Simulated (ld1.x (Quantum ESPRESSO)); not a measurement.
Plane-wave convergence, RRKJ potential for N

| Property | Result |
| --- | --- |
| Element | N (Z = 7) |
| Generator | ld1.x (Quantum ESPRESSO) 7.5 |
| Type | norm-conserving RRKJ (Kleinman–Bylander form) |
| Functional | PBE |
| Relativity | scalar-relativistic |
| Frozen core | [He] |
| Valence charge | 5 |
| Reference configuration | 2s2 2p2 (charge +1) |
| Partial waves | 2s (bound): rc 1.05 bohr; 2p (bound): rc 2.20 bohr; 3d channel at -0.1 Ry: rc 2.40 bohr |
| Local potential | all-electron potential smoothed inside 1.25 bohr (lloc = -1) |
| Core correction | Bessel-smoothed model core inside 0.75 bohr |

The pseudo-atom Hamiltonian at the reference potential is diagonalised in spherical Bessel functions j_l(qr) that vanish at 20 bohr, with q² up to the cutoff. All-electron valence levels (Ry): 2s -2.3859, 2p -1.5206.

Problem. How do the lowest levels (Ry) of each channel move with the cutoff, and are there ghosts?

Solution.

```
cutoff (Ry)     s #1     s #2     p #1     d #1     f #1  Σ f·Δε (mRy)
          8  -2.0868  -0.3775  -1.0246  -0.1399  -0.0423        1590.3
         12  -2.1014  -0.3786  -1.2851  -0.1403  -0.0423        1040.0
         18  -2.1656  -0.3857  -1.4770  -0.1404  -0.0423         527.8
         21  -2.1974  -0.3895  -1.5045  -0.1404  -0.0423         409.1
         30  -2.2719  -0.3984  -1.5204  -0.1404  -0.0423         228.4
         40  -2.3351  -0.4060  -1.5205  -0.1404  -0.0423         101.9
         50  -2.3644  -0.4096  -1.5206  -0.1404  -0.0423          43.2
         60  -2.3766  -0.4111  -1.5206  -0.1404  -0.0423          18.8
         70  -2.3825  -0.4118  -1.5206  -0.1404  -0.0423           6.8
         90  -2.3856  -0.4122  -1.5206  -0.1404  -0.0423           0.7
        110  -2.3859  -0.4123  -1.5206  -0.1404  -0.0423           0.2
        400  -2.3860  -0.4123  -1.5206  -0.1404  -0.0423           0.0
```

Result: no extra level below or beside the all-electron valence levels (s, p, d, f tested); 10 mRy is reached at 70 Ry and 1 mRy at 90 Ry.

Its largest configuration-test error is +1963 meV.

Time and hardware: the calculation behind this took 0.64 s of wall time on one thread (processor not recorded).
